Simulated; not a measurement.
Reaction (cleavage of the B–Si bond): `B[Si@@H]1C[C@H]1F` + `C[SiH](O)Br` → `BO[SiH](C)Br` + `FC1C[SiH2]1`

Gas-phase electronic energies from the program, PBE0-D4/def2-TZVP geometries. CBS: MP2 limit from def2 TZ/QZ plus the TZ coupled-cluster correction, frozen cores. DFT in def2-TZVPP. For Br outer-core shells are correlated without core-valence functions, which leaves a few kJ/mol of doubt a bond. Scalar relativity is left out up to krypton. One conformer a species, not always the lowest.

`B[Si@@H]1C[C@H]1F`:

```xyz
11

B    -1.784    1.081    0.381
Si    0.022    0.432    0.721
C     1.135   -0.011   -0.761
C     0.479   -1.204   -0.184
F     1.289   -2.098    0.453
H    -2.428    1.697    1.175
H    -2.274    0.818   -0.678
H     0.810    0.611    1.959
H     0.845    0.302   -1.757
H     2.195    0.081   -0.546
H    -0.289   -1.708   -0.764
```

`C[SiH](O)Br`:

Z-matrix (Å, degrees):
```
C
Si 1 1.852
H 1 1.092 2 110.4
H 1 1.093 2 110.0 3 119.8
H 1 1.092 2 111.1 3 -119.9
O 2 1.637 1 113.4 3 -177.9
Br 2 2.235 1 107.6 3 60.6
H 2 1.477 1 112.8 3 -57.9
H 6 0.958 2 118.4 1 -69.2
```

`BO[SiH](C)Br`:

Z-matrix (Å, degrees):
```
Si
O 1 1.644
Br 1 2.223 2 110.5
C 1 1.846 2 109.0 3 -120.6
H 1 1.478 2 107.2 3 116.3
B 2 1.348 1 139.7 3 -2.6
H 4 1.092 1 110.4 2 -177.7
H 4 1.093 1 110.0 2 -57.8
H 4 1.092 1 110.7 2 62.2
H 6 1.199 2 117.4 1 -179.6
H 6 1.200 2 120.3 1 0.5
```

`FC1C[SiH2]1`:

Cartesian coordinates in Å:
```
F -0.506 1.557 1.225
C -0.137 0.281 0.882
C -0.836 -0.313 -0.332
Si 0.998 -0.089 -0.549
H -0.105 -0.358 1.761
H -1.430 0.410 -0.888
H -1.334 -1.269 -0.212
H 1.925 -1.237 -0.459
H 1.425 1.017 -1.427
```

| species | r2SCAN energy (Eh) |
| --- | --- |
| `B[Si@@H]1C[C@H]1F` | -493.88006 |
| `C[SiH](O)Br` | -2980.06050 |
| `BO[SiH](C)Br` | -3005.52405 |
| `FC1C[SiH2]1` | -468.46301 |

**Question.** Work out ΔE.

**Answer.** ΔE = (-3005.52405) + (-468.46301) − (-493.88006) − (-2980.06050) = -0.04650 Eh = -122.1 kJ/mol. CCSD(T)/CBS gives -135.3 kJ/mol.

Largest T1 diagnostic among the species: 0.017.

In def2-TZVPP, CCSD(T) changes the Hartree–Fock value by +27.4 kJ/mol (the triples alone add +5.2 kJ/mol) and MP2 changes it by +22.8 kJ/mol. From PBE to PBE0 (25 % exact exchange), in def2-TZVPP and without D4, ΔE moves by −11.6 kJ/mol.

Wall times of runs on species here (9 to 11 atoms): PBE0-D4/def2-TZVPP single point (4 runs), 1.1 to 3.1 s each; PBE0-D4/def2-TZVP relaxation (4 runs), 10 to 36 s each; PBE0-D4/def2-TZVP vibrational analysis (2 runs), 45 s to 2 min each; CCSD(T)/def2-TZVPP single point (4 runs), 32 s to 3 min each. They ran on 2 to 4 threads of various AMD EPYC, Arm Neoverse and Intel Xeon processors. The hosts were shared, and the program was a development build.
